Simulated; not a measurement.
Species: Cn8+. Configuration: [Rn] 5f14 6d(3/2: 4, 5/2: 0) (not the ground configuration). All-electron calculation, Dirac Kohn-Sham, PBE, spin-unpolarised, spherical densities, finite nucleus; Fermi nuclear charge, rms radius 6.07 fm (estimated from 0.836 A^(1/3) + 0.57 fm). Program: a radial shooting solver on a logarithmic mesh with Libxc functionals.

Normalised radial functions P(r) = r R(r) (large component), r in bohr:

r	5d5/2	6d3/2
0.002236	0.0004	0.0006
0.002603	0.0006	0.0008
0.003006	0.0010	0.0011
0.003472	0.0014	0.0015
0.004042	0.0022	0.0021
0.004668	0.0032	0.0029
0.00539	0.0048	0.0040
0.006225	0.0070	0.0055
0.007247	0.0105	0.0078
0.00837	0.0152	0.0107
0.009666	0.0220	0.0146
0.01125	0.0322	0.0204
0.013	0.0458	0.0277
0.01501	0.0645	0.0374
0.01747	0.0915	0.0510
0.02018	0.1255	0.0675
0.0233	0.1696	0.0883
0.02691	0.2251	0.1135
0.03133	0.2964	0.1448
0.03618	0.3748	0.1778
0.04179	0.4595	0.2118
0.04865	0.5474	0.2442
0.05618	0.6160	0.2658
0.06489	0.6531	0.2708
0.07554	0.6356	0.2492
0.08724	0.5448	0.1960
0.1007	0.3690	0.1079
0.1164	0.1108	-0.0105
0.1355	-0.2233	-0.1517
0.1564	-0.5442	-0.2744
0.1807	-0.7958	-0.3530
0.2103	-0.9003	-0.3536
0.2429	-0.7865	-0.2575
0.2805	-0.4535	-0.0744
0.3266	0.0801	0.1715
0.3771	0.6478	0.3891
0.4356	1.1427	0.5203
0.503	1.4526	0.5116
0.5856	1.5216	0.3337
0.6763	1.3670	0.0378
0.781	1.0787	-0.3153
0.9093	0.7347	-0.6639
1.05	0.4492	-0.9017
1.213	0.2409	-1.0090
1.412	0.1069	-0.9750
1.63	0.0420	-0.8311
1.883	0.0138	-0.6279
2.175	0.0037	-0.4186
2.532	0.0007	-0.2350
2.924	0.0001	-0.1156
3.377	0.0000	-0.0473
3.931	0.0000	-0.0147
4.54	0.0000	-0.0038

5d5/2: eigenvalue -370.60 eV, 2 radial nodes at r = 0.123, 0.320 bohr, <r> = 0.603 bohr, 90 % of the charge inside 0.869 bohr. 6d3/2: eigenvalue -112.13 eV, 3 radial nodes at r = 0.115, 0.294, 0.687 bohr, <r> = 1.38 bohr, 90 % of the charge inside 1.98 bohr.

Time and hardware: the run behind this needed 0.16 s of wall time on one thread (processor not recorded).
